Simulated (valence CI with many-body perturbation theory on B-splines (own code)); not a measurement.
**Mc¹¹⁺: E2, M1 decay**

Computed by configuration interaction combined with many-body perturbation theory (CI+MBPT): four valence electrons over a frozen Dirac-Fock core [Rn] 5f14, a basis of 7 s, 7 p, 8 d, 6 f, 4 g, 1 h functions for each j, with the one-electron correlation potential Σ1 (screened to all orders), the two-electron term Σ2, the three-electron term Σ3, Breit, model QED; selected single and double excitations, second order for the rest, scaled by the run's own slope (own B-spline code, finite nucleus).

No measured spectrum was set against this ion. As an estimate, terms of the open shell hold to 2 to 4 % of their energy, and close levels can change places. Excitations out of the core, of the other parity, are not computed and may begin above about 44.4 eV (a cautious bound); beyond it only levels of the ground parity were kept, without lifetimes. The start configuration was taken from a lighter ion of the sequence.

Lines 1 to 50 of 120 in falling wavelength, among levels below 44.424 eV, chosen from the decays that carry over 1 % of a level's rate. Wavelengths and rates use the calculated energies, so an error of 2000 cm⁻¹ moves a line at 2317 nm by 46 % and its rate by three times that or more. Electric multipoles are in the length gauge, E1 and E2 with the static RPA response of the core. S is in atomic units (e²a₀⁴ for E2 and M2, e²a₀⁶ for E3), for M1 in squared Bohr magnetons. Weak lines are less certain than strong ones. Lines between different terms over intervals too small for the method are left out, as are lines whose strength nearly cancels.

Levels are named by their leading jj configuration (3d3/2^4 stands for four electrons in 3d with j = 3/2), which in mixed levels can hold well under half, so a name can repeat and another be missing. Letters in brackets count levels of one name in rising energy.

```tsv
λ vac (nm)	Upper	Lower	Type	A (s⁻¹)	S (a.u.)
2317	(6d3/2^2 6d5/2^2) J=6	(6d3/2^2 6d5/2^2) J=5	M1	6.05e-01	3.63e+00
2278	(6d3/2^3 6d5/2) J=3	(6d3/2^3 6d5/2) J=2	M1	1.23e+00	3.78e+00
2271	(6d3/2^3 6d5/2) J=3	(6d3/2^3 6d5/2) J=4	M1	8.06e-01	2.45e+00
790.3	(6d3/2^2 6d5/2^2) J=1	(6d3/2^2 6d5/2^2) J=0 [a]	M1	2.61e+01	1.44e+00
678.9	(6d3/2^2 6d5/2^2) J=4 [b]	(6d3/2^2 6d5/2^2) J=3 [a]	M1	2.18e+01	2.28e+00
675.7	(6d3/2^3 6d5/2) J=2	(6d3/2^3 6d5/2) J=1	M1	6.15e+01	3.51e+00
607.8	(6d3/2^2 6d5/2^2) J=2 [d]	(6d3/2^2 6d5/2^2) J=2 [c]	M1	3.54e+01	1.47e+00
551.2	(6d3/2^2 6d5/2^2) J=2 [b]	(6d3/2^2 6d5/2^2) J=2 [a]	M1	3.27e+01	1.01e+00
511.7	(6d3/2^2 6d5/2^2) J=4 [c]	(6d3/2^2 6d5/2^2) J=3 [b]	M1	1.99e+01	8.88e-01
436.3	(6d3/2 6d5/2^3) J=0	(6d3/2 6d5/2^3) J=1 [a]	M1	8.23e+01	2.53e-01
369.3	(6d3/2^2 6d5/2^2) J=4 [c]	(6d3/2^2 6d5/2^2) J=5	M1	1.29e+01	2.16e-01
369.2	(6d3/2 6d5/2^3) J=3 [b]	(6d3/2^2 6d5/2^2) J=2 [d]	M1	4.78e+01	6.25e-01
366.0	(6d3/2 6d5/2^3) J=1 [b]	(6d3/2^2 6d5/2^2) J=0 [b]	M1	1.62e+02	8.84e-01
331.2	(6d3/2^2 6d5/2^2) J=2 [d]	(6d3/2^2 6d5/2^2) J=2 [b]	M1	3.95e+01	2.66e-01
322.5	(6d3/2^2 6d5/2^2) J=2 [d]	(6d3/2^2 6d5/2^2) J=3 [b]	M1	1.89e+01	1.18e-01
313.6	(6d3/2^2 6d5/2^2) J=2 [c]	(6d3/2^2 6d5/2^2) J=2 [a]	M1	5.47e+01	3.13e-01
294.0	(6d3/2^2 6d5/2^2) J=4 [c]	(6d3/2^2 6d5/2^2) J=4 [a]	M1	1.51e+02	1.28e+00
276.0	(6d3/2 6d5/2^3) J=2 [b]	(6d3/2 6d5/2^3) J=3 [a]	M1	1.02e+02	3.97e-01
273.8	(6d3/2^2 6d5/2^2) J=2 [d]	(6d3/2^2 6d5/2^2) J=1	M1	6.60e+00	2.51e-02
257.3	(6d3/2^2 6d5/2^2) J=4 [a]	(6d3/2^3 6d5/2) J=3	M1	2.53e+02	1.44e+00
251.3	(6d3/2 6d5/2^3) J=3 [a]	(6d3/2^2 6d5/2^2) J=4 [b]	M1	1.93e+02	7.97e-01
250.1	(6d3/2^2 6d5/2^2) J=3 [a]	(6d3/2^3 6d5/2) J=3	M1	1.29e+03	5.25e+00
247.5	(6d3/2^2 6d5/2^2) J=2 [a]	(6d3/2^3 6d5/2) J=2	M1	6.98e+02	1.96e+00
247.5	(6d3/2 6d5/2^3) J=2 [a]	(6d3/2^2 6d5/2^2) J=2 [c]	M1	1.97e+02	5.55e-01
246.9	(6d3/2 6d5/2^3) J=1 [b]	(6d3/2^2 6d5/2^2) J=2 [d]	M1	7.12e+02	1.19e+00
241.0	(6d3/2 6d5/2^3) J=3 [c]	(6d3/2^2 6d5/2^2) J=2 [d]	M1	2.04e+02	7.39e-01
231.1	(6d3/2^2 6d5/2^2) J=4 [a]	(6d3/2^3 6d5/2) J=4	M1	1.99e+03	8.21e+00
229.7	(6d3/2 6d5/2^3) J=3 [b]	(6d3/2^2 6d5/2^2) J=2 [c]	M1	5.14e+01	1.62e-01
229.4	(6d3/2^3 6d5/2) J=1	(6d3/2^4) J=0	M1	2.18e+03	2.92e+00
225.4	(6d3/2^2 6d5/2^2) J=2 [d]	(6d3/2^2 6d5/2^2) J=3 [a]	M1	2.27e+01	4.83e-02
225.3	(6d3/2^2 6d5/2^2) J=3 [a]	(6d3/2^3 6d5/2) J=2	M1	1.00e+03	2.98e+00
220.4	(6d3/2 6d5/2^3) J=1 [a]	(6d3/2^2 6d5/2^2) J=2 [b]	M1	3.07e+02	3.66e-01
215.5	(6d3/2 6d5/2^3) J=2 [b]	(6d3/2^2 6d5/2^2) J=2 [d]	M1	1.41e+02	2.62e-01
212.8	(6d3/2 6d5/2^3) J=5	(6d3/2^2 6d5/2^2) J=4 [b]	M1	1.10e+03	4.31e+00
206.9	(6d3/2^2 6d5/2^2) J=2 [d]	(6d3/2^2 6d5/2^2) J=2 [a]	M1	5.65e+00	9.27e-03
206.2	(6d3/2 6d5/2^3) J=4 [a]	(6d3/2^2 6d5/2^2) J=5	M1	2.40e+02	7.03e-01
201.2	(6d3/2^2 6d5/2^2) J=0 [b]	(6d3/2^2 6d5/2^2) J=1	M1	1.07e+03	3.22e-01
199.2	(6d3/2^2 6d5/2^2) J=5	(6d3/2^3 6d5/2) J=4	M1	1.23e+03	3.95e+00
193.8	(6d3/2 6d5/2^3) J=5	(6d3/2^2 6d5/2^2) J=6	M1	5.75e+02	1.71e+00
193.4	(6d3/2 6d5/2^3) J=1 [a]	(6d3/2^2 6d5/2^2) J=1	M1	1.55e+03	1.25e+00
191.6	(6d3/2^2 6d5/2^2) J=1	(6d3/2^3 6d5/2) J=2	M1	2.44e+03	1.91e+00
188.8	(6d3/2 6d5/2^3) J=3 [c]	(6d3/2^2 6d5/2^2) J=4 [c]	M1	1.38e+03	2.41e+00
187.5	(6d3/2^2 6d5/2^2) J=3 [b]	(6d3/2^3 6d5/2) J=3	M1	3.08e+02	5.26e-01
186.9	(6d3/2 6d5/2^3) J=6	(6d3/2^2 6d5/2^2) J=6	M1	1.20e+03	3.78e+00
184.7	(6d3/2 6d5/2^3) J=2 [a]	(6d3/2^2 6d5/2^2) J=2 [b]	M1	1.24e+03	1.45e+00
184.7	(6d3/2^2 6d5/2^2) J=2 [b]	(6d3/2^3 6d5/2) J=3	M1	1.54e+01	1.79e-02
184.7	(6d3/2^2 6d5/2^2) J=2 [b]	(6d3/2^3 6d5/2) J=3	E2	1.12e+01	1.07e+00
184.1	(6d3/2 6d5/2^3) J=4 [a]	(6d3/2^2 6d5/2^2) J=3 [a]	M1	1.37e+03	2.85e+00
184.0	(6d3/2^2 6d5/2^2) J=0 [a]	(6d3/2^3 6d5/2) J=1	M1	6.39e+03	1.48e+00
183.4	(6d3/2 6d5/2^3) J=3 [a]	(6d3/2^2 6d5/2^2) J=3 [a]	M1	2.29e+03	3.67e+00
```

Run time: the run behind this took 12 min (wall time) on one thread of Intel Xeon at 2.3 GHz. The host was shared, so the time is rough.
